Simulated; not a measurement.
# A family of molecules: the dipole moment

One atom is swapped for its congeners: C4H8O (ethyl vinyl ether) `C=COCC`; C4H8S (ethyl vinyl sulfide) `C=CSCC`; C4H8Se `C=C[Se]CC`. All are singlets with charge 0.

Shapes, held fixed at every level: PBE0-D4/def2-TZVP. Flexible molecules stand in one conformer, not always the lowest. Programs: an electronic-structure code. Values in D.

Q: How should the dipole moment change along the series?

A: At wB97M-V/def2-TZVPP the dipole moment isn't monotonic: it is largest for S and smallest for O (1.60 and 0.96 D). Every level shows the same order. Relativity is left out for Se unless named. Magnitudes only: a dipole under 1 D may point either way.

```
               level  C4H8O  C4H8S  C4H8Se
   PBE-D4/def2-TZVPP   0.99   1.64    1.50
r2SCAN-D4/def2-TZVPP   1.01   1.70    1.59
 B3LYP-D4/def2-TZVPP   0.98   1.63    1.50
  wB97M-V/def2-TZVPP   0.96   1.60    1.50
```

Run times: 12 timed runs behind this (inputs of 13 atoms) took 2.7 to 23 s of wall time each (median 8.3 s), on 2 to 4 threads of AMD EPYC 7R13 or Arm Neoverse V1, plus one NVIDIA H100 GPU for 4 of the runs. The hosts and some GPUs were shared, so the times are rough. The program was a development build.
